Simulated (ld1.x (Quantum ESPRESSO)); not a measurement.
## Pseudopotential generation for promethium: ultrasoft, PBEsol, fully relativistic.

promethium (Pm), ultrasoft, made with ld1.x (Quantum ESPRESSO) 7.5 (PBEsol, fully relativistic). Core [Kr] 4d10, reference 4f5 5s2 5p6 5d0 6s0 6p0 (charge +2). Waves: 5s (bound): rcut 2.25, rcutus 2.45 bohr; 6s (bound, empty): rcut 2.25, rcutus 2.45 bohr; 5p (bound): rcut 2.15, rcutus 2.50 bohr; 6p (bound, empty): rcut 2.15, rcutus 2.50 bohr; 5d (bound, empty): rcut 3.00, rcutus 3.20 bohr; 5d channel at -0.05 Ry: rcut 3.00, rcutus 3.20 bohr; 4f (bound): rcut 1.30, rcutus 1.70 bohr; 4f channel at -0.3 Ry: rcut 1.30, rcutus 1.70 bohr. Local part: all-electron potential smoothed inside 1.85 bohr (lloc = -2). Core correction: Bessel-smoothed model core, default radius (core density twice the valence density). Augmentation charge: built from norm-conserving waves at rcut, not smoothed further.

Open shells are filled in proportion to 2j + 1 (rel_dist='average').

Results:

```json
{
 "Configuration tests": "test run stopped at test 1 of 7 (negative rho)",
 "Lowest eigenvalue of the overlap operator": "-1.06 (d3/2 channel); it is negative, so in a basis up to 400 Ry S is not positive definite and the file is unfit for use"
}
```

A Bessel basis up to 400 Ry misses an occupied level by 2.95 Ry, so cutoffs and ghosts were not judged. Its overlap operator is not positive definite in a basis up to 400 Ry (lowest eigenvalue d3/2 -1.06, d5/2 -0.82), so the file is unfit for use: the generalised eigenproblem breaks down once the basis is large enough, and its test numbers describe a broken file.

Generation and tests took about 2.4 s on one core of a shared server CPU.
